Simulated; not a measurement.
Values are calculated unless marked as measured or tabulated.
Lr73+, configuration [Ar] 3d10 4s2 (the NIST ground configuration). Code: a radial shooting solver on a logarithmic mesh with Libxc functionals. Model: scalar-relativistic Kohn-Sham, SCAN, spin-polarised, spherical densities, finite nucleus; meta-GGA in the generalised Kohn-Sham scheme; Fermi nuclear charge, rms radius 5.95 fm (estimated from 0.836 A^(1/3) + 0.57 fm).

Normalised radial functions P(r) = r R(r), r in bohr:

r,3d
0.001247,0.0003
0.001406,0.0005
0.001585,0.0006
0.001787,0.0009
0.001999,0.0012
0.002254,0.0016
0.002541,0.0021
0.002842,0.0029
0.003205,0.0039
0.003613,0.0053
0.004042,0.0071
0.004557,0.0097
0.005138,0.0132
0.005747,0.0176
0.006479,0.0238
0.007306,0.0323
0.008171,0.0428
0.009213,0.0577
0.01039,0.0775
0.01162,0.1018
0.0131,0.1357
0.01477,0.1800
0.01652,0.2331
0.01863,0.3054
0.021,0.3971
0.02368,0.5119
0.02649,0.6429
0.02986,0.8117
0.03367,1.0122
0.03766,1.2280
0.04246,1.4877
0.04788,1.7707
0.05355,2.0476
0.06038,2.3417
0.06808,2.6128
0.07614,2.8236
0.08585,2.9798
0.0968,3.0401
0.1083,2.9937
0.1221,2.8270
0.1376,2.5469
0.154,2.2035
0.1736,1.7824
0.1957,1.3500
0.2189,0.9746
0.2468,0.6344
0.2783,0.3764
0.3138,0.2004
0.3509,0.1004
0.3957,0.0422
0.4461,0.0153
0.499,0.0051
0.5626,0.0013
0.6344,0.0003
0.7096,0.0001
0.8,0.0000

3d: eigenvalue -9738.3 eV, 0 radial nodes, <r> = 0.116 bohr, 90 % of the charge inside 0.179 bohr.

Empty levels of this run are not shown, since the potential may be unsettled where no density lies.

Time and hardware: the run behind this took 0.25 s of wall time on one thread (processor not recorded).
